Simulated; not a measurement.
Polarisabilities and homonuclear dispersion coefficients (atomic units). Method: scalar-relativistic Kohn-Sham, LB94 model potential, spin-polarised, spherical densities, finite nucleus; open shells are filled with parallel spins first (spin-orbit coupling, left out, can overturn this in heavy ions); Fermi nuclear charge, rms radius of each element as measured or else 0.836 A^(1/3) + 0.57 fm; computed with a radial shooting solver on a logarithmic mesh with Libxc functionals. Response by self-consistent Sternheimer equations with the Hartree and adiabatic LDA kernel, the relativistic mass of each level held fixed and spin-orbit coupling left out. For heavy and open-shell atoms this level of theory can miss by tens of per cent. "Uncoupled" leaves out the induced potential. Quadrupole and octupole values are given only where no p, d or f shell is open.

| species | configuration | alpha1 (bohr^3) | alpha1, uncoupled | alpha2 (bohr^5) | alpha3 (bohr^7) | C6 | C8 | recommended alpha1 |
|---|---|---|---|---|---|---|---|---|
| Pd | [Kr] 4d10 | 20.94 | 35.01 | 275.9 | 2060 | 149.0 | 5046 | 26.14 +/- 0.1 |
| Ra | [Rn] 7s2 | 168.4 | 284.9 | 5078 | 108500 | 2903 | 373700 | 246 +/- 4 |
| Au | [Xe] 4f14 5d10 6s1 | 27.84 | 52.50 | 239.7 | 2556 | 247.2 | 8311 | 36 +/- 3 |
| Zr+ | [Kr] 4d2 5s1 | 46.70 | 70.11 | - | - | 367.5 | - | - |
| Cs2+ | [Kr] 4d10 5s2 5p5 | 11.61 | 19.50 | - | - | 84.37 | - | - |
| In3+ | [Kr] 4d10 | 3.467 | 5.253 | 9.573 | 33.92 | 15.44 | 181.7 | - |

Recommended values: Schwerdtfeger and Nagle, table of static dipole polarisabilities (2023 update), measured or computed.

Time and hardware: 6 timed runs behind this took 0.83 to 1.8 s of wall time each (median 0.98 s), on one thread (processor not recorded).
